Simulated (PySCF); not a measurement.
C5H6O2, SMILES C#CCC1OCO1.

Geometry: PBE0-D3(BJ)/def2-SVP. The structure was generated by enumeration, and PubChem lists no compound with its InChIKey, so it may never have been made. One conformer was computed; it need not be the lowest.

These are TDA-B3LYP/def2-SVPD run with PySCF values and carry that method's errors.

Vertical excitations. Gas-phase values at a fixed geometry. State labels are in the subgroup Cs.

Give excitation energies, oscillator strengths and character. (The exact figures need the calculation; the answer reports its results.)


| state | symmetry | energy (eV) | λ (nm) | f | main pairs |
|---|---|---|---|---|---|
| S1 | A' | 6.42 | 193 | 0.042 | HOMO→LUMO 87 % |
| S2 | A" | 6.43 | 193 | 0.000 | HOMO−1→LUMO 65 %, HOMO−1→LUMO+2 13 % |
| S3 | A" | 6.61 | 188 | 0.002 | HOMO→LUMO+1 82 % |
| S4 | A" | 6.76 | 183 | 0.000 | HOMO→LUMO+3 65 %, HOMO−2→LUMO+1 22 % |
| S5 | A' | 6.78 | 183 | 0.012 | HOMO−2→LUMO 29 %, HOMO−1→LUMO+1 20 %, HOMO→LUMO+2 19 %, HOMO−1→LUMO+3 12 % |
| S6 | A' | 6.99 | 177 | 0.008 | HOMO→LUMO+2 75 %, HOMO−2→LUMO 14 % |
| S7 | A" | 7.28 | 170 | 0.002 | HOMO−2→LUMO+1 32 %, HOMO→LUMO+3 29 %, HOMO−2→LUMO+3 20 %, HOMO→LUMO+1 11 % |
| S8 | A' | 7.29 | 170 | 0.012 | HOMO→LUMO+4 79 % |
| S9 | A" | 7.33 | 169 | 0.012 | HOMO−1→LUMO+2 60 %, HOMO−1→LUMO 18 %, HOMO−1→LUMO+4 14 % |
| S10 | A' | 7.60 | 163 | 0.027 | HOMO−1→LUMO+1 33 %, HOMO→LUMO+5 24 %, HOMO−1→LUMO+3 23 %, HOMO−2→LUMO 10 % |
| T1 | A' | 5.33 | 233 | 0 | HOMO−2→LUMO 21 %, HOMO−1→LUMO+1 20 %, HOMO−1→LUMO+3 18 %, HOMO→LUMO 10 % |
| T2 | A" | 5.79 | 214 | 0 | HOMO−1→LUMO 39 %, HOMO−1→LUMO+2 13 %, HOMO−2→LUMO+1 11 %, HOMO−2→LUMO+3 11 % |
| T3 | A' | 5.81 | 213 | 0 | HOMO−1→LUMO+1 29 %, HOMO−1→LUMO+3 25 %, HOMO−2→LUMO 13 %, HOMO→LUMO 13 % |
| T4 | A" | 6.29 | 197 | 0 | HOMO→LUMO+1 64 %, HOMO→LUMO+3 28 % |
Triplets are in the Tamm–Dancoff approximation.
